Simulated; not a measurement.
Isolated molecules relaxed with PBE0-D4/def2-TZVP; ΔE leaves out vibrations. CCSD(T)/CBS is the MP2 limit (def2-TZVPP, def2-QZVPP) plus CCSD(T) − MP2 in def2-TZVPP, frozen cores. Functionals use def2-TZVPP. def2 core potentials past Kr. For Ga, Te outer-core shells are correlated without core-valence functions, which leaves a few kJ/mol of doubt a bond. Scalar relativity is left out up to krypton. Each species was taken in one conformer, which may not be the lowest.

`[SiH3][NH][GaH][SiH3]` + `ClC[TeH]` → `[SiH3][Te]CCl` + `[NH2][GaH][SiH3]`  (ligand exchange at the Si–N bond)

Question: Is it downhill or uphill in electronic energy at CCSD(T)/CBS, and by how much? (Best estimate.)

Answer: Computed: Downhill: ΔE = -5.4 kJ/mol.

Question: What do these levels give: PBE0-D4, B2PLYP, MP2/def2-TZVPP, SCS-MP2/def2-TZVPP, CCSD(T)/def2-TZVPP, MP2/def2-QZVPP? (Best estimate.)

Answer: The calculation gave: PBE0-D4 -12.5, B2PLYP -1.6, MP2/def2-TZVPP -3.3, SCS-MP2/def2-TZVPP 2.3, CCSD(T)/def2-TZVPP 1.6, MP2/def2-QZVPP -7.0 kJ/mol.

Largest T1 diagnostic among the species: 0.015.

In def2-TZVPP, CCSD(T) changes the Hartree–Fock value by −7.5 kJ/mol (the triples alone add −1.9 kJ/mol) and MP2 changes it by −12.3 kJ/mol. From PBE to PBE0 (25 % exact exchange), in def2-TZVPP and without D4, ΔE moves by +3.4 kJ/mol.

Wall-clock times of runs on species here (6 to 12 atoms): PBE0-D4/def2-TZVPP single point (4 runs), 2.6 to 4.5 s each; CCSD(T)/def2-TZVPP single point (4 runs), 51 s to 4.5 min each. They ran on 2 to 4 threads of Arm Neoverse V1 or Arm Neoverse V2. The hosts were shared, so the times are rough. The program was a development build.
